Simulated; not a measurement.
All-electron atom: neutral tennessine in [Rn] 5f14 6d10 7s2 7p4.5 6f0.5 (fractional occupations, a model configuration).

Method: Dirac Kohn-Sham, PBEsol, spin-unpolarised, spherical densities, point nucleus; open shells fill j = l - 1/2 first; computed with a radial shooting solver on a logarithmic mesh with Libxc functionals.

Energy parts (eV):
| part | energy |
|---|---|
| total | -1464717.00 |
| kinetic | 2314068.78 |
| electron-nucleus | -4267683.48 |
| Hartree | 509712.89 |
| exchange-correlation | -20815.19 |

Orbitals (lengths in bohr, moments of r in powers of bohr):
orbital  occ.  eigenvalue (eV)       <r>      <r^4>
1s1/2       2        -219065.8  0.008829  4.451e-08
2s1/2       2        -45605.38   0.03631  5.153e-06
2p1/2       2        -44162.25   0.02788  2.652e-06
2p3/2       4        -29987.25   0.04239  9.606e-06
3s1/2       2        -12342.77   0.09747  0.0001904
3p1/2       2        -11721.83   0.09005  0.0001537
3p3/2       4        -8261.084    0.1160  0.0003874
3d3/2       4        -7440.797   0.09855  0.0002305
3d5/2       6        -6893.813    0.1053  0.0002872
4s1/2       2        -3616.022    0.2097   0.003576
4p1/2       2        -3325.396    0.2056   0.003450
4p3/2       4        -2324.108    0.2523   0.007573
4d3/2       4        -1920.934    0.2432   0.007045
4d5/2       6        -1770.148    0.2550   0.008412
4f5/2       6        -1242.898    0.2338   0.006630
4f7/2       8        -1197.887    0.2393   0.007196
5s1/2       2        -991.9581    0.4119    0.05012
5p1/2       2        -862.6306    0.4182    0.05447
5p3/2       4        -566.0043    0.5074     0.1170
5d3/2       4        -392.3328    0.5310     0.1479
5d5/2       6        -352.4547    0.5559     0.1774
6s1/2       2        -209.4948    0.8184     0.7692
6p1/2       2        -160.6768    0.8655     0.9847
5f5/2       6        -144.5151    0.6205     0.3160
5f7/2       8        -135.3835    0.6350     0.3470
6p3/2       4         -91.3085     1.082      2.434
6d3/2       4         -36.5241     1.311      5.880
6d5/2       6         -30.2958     1.398      7.749
7s1/2       2         -27.2842     1.865      22.17
7p1/2       2         -15.2698     2.188      45.29
7p3/2     2.5          -7.2097     3.040      177.1
6f5/2     0.5          -0.2776     27.17     773300

The highest occupied level is 6f5/2 at -0.278 eV. The density falls to 0.001 e/bohr^3 at r = 4.66 bohr.

Empty levels of this run are not shown, since the potential may be unsettled where no density lies.

The calculation behind this took 0.71 s of wall time on one thread (processor not recorded).
